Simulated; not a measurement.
Coupled-cluster diagnostics for GaMe2F (C₂H₆FGa).

Geometry of the singlet (B3LYP-D4/def2-SVP):

```xyz
10

Ga    0.2502    0.2313   -0.4118
C    -1.4891   -0.5481   -0.9013
H    -2.3053   -0.0045   -0.3979
H    -1.5514   -1.6032   -0.5908
H    -1.6383   -0.4822   -1.9886
C     1.2635    0.3416    1.2715
H     1.6050   -0.6619    1.5743
H     0.6391    0.7405    2.0866
H     2.1430    0.9881    1.1395
F     1.0834    0.9983   -1.7815
```

Correlated methods freeze 12 core orbitals; core or outer-core shells of Ga are correlated, in sets that lack core-valence functions.

Q: Estimate the CCSD(T) correlation energy, the shares of MP2 and (T), T1 and the reference's ⟨S²⟩ for: charge 0, singlet, own geometry in def2-TZVPP; and the rough time on 4 threads of Arm Neoverse V1 on a shared host.

A: 
| state | basis | correlation (eV) | MP2 share (%) | (T) share (%) | T1 | ⟨S²⟩ (pure) | wall time |
| --- | --- | --- | --- | --- | --- | --- | --- |
| charge 0, singlet, own geometry | def2-TZVPP | -24.344 | 94.0 | 3.5 | 0.012 | 0.00 (0.00) | 4.9 min |
Customary marks for T1 are 0.02 (closed shells), 0.045 (open shells) and about 0.05 (3d metals). T1 stays under 0.02 throughout.
